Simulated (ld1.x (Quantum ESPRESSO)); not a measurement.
Pseudopotential generation for Hg (Z = 80): ultrasoft, PBE, scalar-relativistic.

mercury (Hg), ultrasoft, made with ld1.x (Quantum ESPRESSO) 7.5 (PBE, scalar-relativistic). Core [Kr] 4d10 4f14, reference 5s2 5p6 5d10 6s2 6p0. Waves: 5s (bound): rcut 1.15, rcutus 1.40 bohr; 6s (bound): rcut 1.15, rcutus 1.40 bohr; 5p (bound): rcut 1.80, rcutus 1.90 bohr; 6p (bound, empty): rcut 1.80, rcutus 1.90 bohr; 5d (bound): rcut 2.20, rcutus 2.60 bohr; 5d channel at 1 Ry: rcut 2.20, rcutus 2.60 bohr. Local part: all-electron potential smoothed inside 1.30 bohr (lloc = -2). Core correction: none. Augmentation charge: PSQ, radius 0.95 bohr.

All-electron outer shells of the reference configuration (PBE, scalar-relativistic, ld1.x):

```json
{"shell": "4d", "level (eV)": "-348.74", "outermost node (bohr)": "0.20", "outermost maximum (bohr)": "0.40"}
{"shell": "5s", "level (eV)": "-118.18", "outermost node (bohr)": "0.47", "outermost maximum (bohr)": "0.82"}
{"shell": "4f", "level (eV)": "-95.89", "outermost node (bohr)": "–", "outermost maximum (bohr)": "0.37"}
{"shell": "5p", "level (eV)": "-66.52", "outermost node (bohr)": "0.51", "outermost maximum (bohr)": "0.93"}
{"shell": "5d", "level (eV)": "-9.86", "outermost node (bohr)": "0.55", "outermost maximum (bohr)": "1.17"}
{"shell": "6s", "level (eV)": "-6.82", "outermost node (bohr)": "1.08", "outermost maximum (bohr)": "2.21"}
{"shell": "6p", "level (eV)": "-1.05", "outermost node (bohr)": "1.28", "outermost maximum (bohr)": "3.34"}
```

Does this generation succeed?

No. ld1.x (Quantum ESPRESSO) 7.5 stopped with "chargeps: negative rho": the spherical valence density built from the smooth waves and the augmentation charge turned negative at some radius.

Cost: the run behind this lasted 0.73 s of wall time on one thread (processor not recorded).
